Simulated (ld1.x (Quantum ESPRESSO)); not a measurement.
## Building the ultrasoft potential for K (LDA (PZ), scalar-relativistic).

ld1.x (Quantum ESPRESSO) 7.5 input, shortened:

```
&input
   title='K', zed=19., rel=1, dft='PZ', iswitch=3,
   config='[Ar] 3d0 4s0.5 4p0'
 /
 &inputp
   pseudotype=3, tm=.true., lloc=-1, rcloc=1.90,
   nlcc=.true., rcore=2.25,
   which_augfun='PSQ', rmatch_augfun_nc=.true.
 /
6
3S  1  0   2.00   0.00  1.95  2.50  0.0
4S  2  0   0.50   0.00  1.95  2.50  0.0
3P  2  1   6.00   0.00  1.95  2.40  0.0
4P  3  1   0.00   0.00  1.95  2.40  0.0
3D  3  2   0.00   0.00  2.35  3.20  0.0
3D  3  2   0.00   0.50  2.35  3.20  0.0
 &test
   configts(1)='3s2 3p6 3d0 4s0.5 4p0'
 /
```

Task: Is the overlap operator S = 1 + Σ q|β⟩⟨β| positive definite (Bessel basis up to 400 Ry)?

Result: No: its lowest eigenvalue is -0.561, in the p channel, so the generalised eigenproblem breaks down once the basis is large enough.

Task: Tests: 3s2 3p6 3d0 4s1 4p0; 3s2 3p6 3d0 4s0 4p0; 3s2 3p6 3d0 4s0 4p1; 3s1 3p6 3d0 4s1 4p0; 3s2 3p6 3d1 4s0 4p0; 3s2 3p5 3d0 4s1 4p0; 3s2 3p6 3d0.5 4s0.5 4p0. Which has the largest error in its energy relative to the reference configuration, and how large is it?

Result: 3s1 3p6 3d0 4s1 4p0, with -49 meV (all-electron minus pseudo) on +40.12 eV.

The ghost test of this file was not conclusive. Its overlap operator is not positive definite in a basis up to 400 Ry (lowest eigenvalue s -0.04, p -0.56), so the file is unfit for use: the generalised eigenproblem breaks down once the basis is large enough, and its test numbers describe a broken file.

Cost: the calculation behind this took 3.7 s of wall time on one thread (processor not recorded).
